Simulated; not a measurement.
Reactions of `C=CCC(F)S`.

Gas-phase electronic energies from the program, PBE0-D4/def2-TZVP geometries. CBS: MP2 limit from def2 TZ/QZ plus the TZ coupled-cluster correction, frozen cores. This one scheme is used for every species. Functionals use def2-TZVPP. B3LYP here is the variant with VWN-RPA as its local correlation; programs differ in this. Elements past krypton have def2 core potentials. For I outer-core shells are correlated without core-valence functions, which leaves a few kJ/mol of doubt a bond. One conformer a species, not always the lowest. Close contacts that the SMILES don't draw, and that count in the energies: S···B 2.17 Å in `CBC(F)S`.

```
                                           reaction  B3LYP-D4 (eV)
        `C=CCC(F)S` + `FCCl` → `C=CCC(F)Cl` + `FCS`          -0.08
            `C=CCC(F)S` + `BI` → `C=CBI` + `CC(F)S`          -0.74
           `C=CCC(F)S` + `BN` → `BNC(F)S` + propene           0.21
           `C=CCC(F)S` + `BC` → `CBC(F)S` + propene          -0.50
           `C=CCC(F)S` + CH₃OH → `C=COC` + `CC(F)S`          -0.04
`C=CCC(F)S` + `FC(F)(F)S` → `C=CCSC(F)(F)F` + `FCS`           0.06
```

(1) Give the CCSD(T)/CBS values in the same order. (An estimate is asked.)

Largest T1 diagnostic: 0.013, for `BNC(F)S`.

## Answers

(1) The calculation gave: -0.07, -0.70, 0.26, -0.47, 0.07, 0.10 eV.

Wall times of runs on species here (4 to 13 atoms): PBE0-D4/def2-TZVPP single point (16 runs), 0.55 to 7 s each on 2 to 4 threads, plus one NVIDIA H100 GPU for 2 of the runs; PBE0-D4/def2-TZVP vibrational analysis (12 runs), 7.5 s to 4.3 min each on 2 to 4 threads. They ran on various AMD EPYC, Arm Neoverse and Intel Xeon processors (where recorded). Some hosts and some GPUs were shared, so the times are rough. The program was a development build.
